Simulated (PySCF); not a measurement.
Geometry (Å), atoms numbered from 1 in this order:
```xyz
31

Os    0.1839    0.8800    0.0914
C     1.5209    1.2149    1.9396
C     2.8892    1.8127    1.9275
C     0.2930    1.9050    2.1436
C    -0.7734    0.9442    2.1691
C    -0.2005   -0.3444    1.9879
C     1.2083   -0.1854    1.8313
H     3.5593    1.2631    1.2523
H     3.3291    1.7804    2.9374
H     2.8613    2.8613    1.6021
H     0.1865    2.9809    2.2736
H    -1.8286    1.1594    2.3262
H    -0.7420   -1.2885    1.9730
H     1.9307   -0.9881    1.6932
C     1.4667    0.8812   -1.2648
O     2.2969    0.8704   -2.0662
C    -0.9186    1.9893   -0.9346
O    -1.6133    2.6806   -1.5427
Ge   -0.8892   -0.9924   -1.1914
C    -2.7381   -1.2787   -0.5797
C    -0.9711   -0.6761   -3.1280
C     0.1179   -2.6606   -0.9168
H    -3.2006   -2.1059   -1.1412
H    -3.3370   -0.3707   -0.7458
H    -2.7793   -1.5252    0.4919
H    -1.5652    0.2229   -3.3505
H     0.0372   -0.5352   -3.5450
H    -1.4393   -1.5345   -3.6346
H     1.1472   -2.5474   -1.2890
H     0.1658   -2.9346    0.1478
H    -0.3590   -3.4893   -1.4638
```

Geometry: PBE0-D3(BJ)/def2-SVP; GIAO shifts from PySCF, gas phase, scalar relativity only through the core potential, averaged over equivalent atoms.

At PBE0/pcSseg-1 (pcSseg-2 on Ge, def2-TZVP on Os) (404 basis functions, 9.4 min wall time (19 min CPU) on 2 threads of an Intel Xeon, shared host):
```csv
atoms,δ (ppm)
C15/C17,220.1
C2,109.3
C5/C6,89.3
C4/C7,85.0
C3,16.2
C20/C21/C22,5.8
H11/H14,4.77
H12/H13,4.68
H8/H9/H10,2.04
H23/H24/H25/H26/H27/H28/H29/H30/H31,0.34
O16/O18,376.1
```

Scale: ¹³C (184.41 ppm), ¹H (31.27 ppm) vs TMS; ¹⁷O (334.56 ppm) vs H2O (reference shieldings calculated alike).

**Question.** Estimate the result of repeating the calculation with PBE/pcSseg-1 (pcSseg-2 on Ge, def2-TZVP on Os).

**Answer.** 
| atoms | δ at PBE/pcSseg-1 (pcSseg-2 on Ge, def2-TZVP on Os) | change |
| --- | --- | --- |
| C15/C17 | 208.0 | -12.1 |
| C2 | 109.2 | -0.1 |
| C5/C6 | 89.2 | -0.1 |
| C4/C7 | 85.3 | +0.3 |
| C3 | 16.8 | +0.6 |
| C20/C21/C22 | 7.3 | +1.5 |
| H11/H14 | 4.77 | +0.00 |
| H12/H13 | 4.67 | -0.01 |
| H8/H9/H10 | 2.05 | +0.01 |
| H23/H24/H25/H26/H27/H28/H29/H30/H31 | 0.41 | +0.07 |
| O16/O18 | 367.7 | -8.4 |

Chemical shifts δ = σref − σ; ¹³C (σ = 180.03 ppm) and ¹H (σ = 31.20 ppm) vs TMS; ¹⁷O (σ = 334.63 ppm) against H2O, all at this level.

The largest change is at C15/C17 (carbon bonded to O, Os). Cost: 404 basis functions, 8.1 min wall time (16 min CPU) on 2 threads of an Intel Xeon, shared host. The order of the carbon signals is the same at both levels.

Os is described by an effective core potential, so it has no shielding of its own here; spin–orbit effects on the atoms bonded to it, which can be large, are absent, and the values of these neighbours are rough. Relativistic effects, spin–orbit coupling among them, are left out; they matter for Ge and for the light atoms bonded to it. The averaged C atoms aren't alike in the static structure (σ from 86 to 104 ppm); the average presumes fast exchange among these sites. Unscaled 17O shifts of doubly bonded oxygen tend to come out too high, by tens of ppm or more. Experimental scales use liquid or dissolved standards, which lie at an offset from isolated H2O (liquid H2O: subtract about 36 ppm).
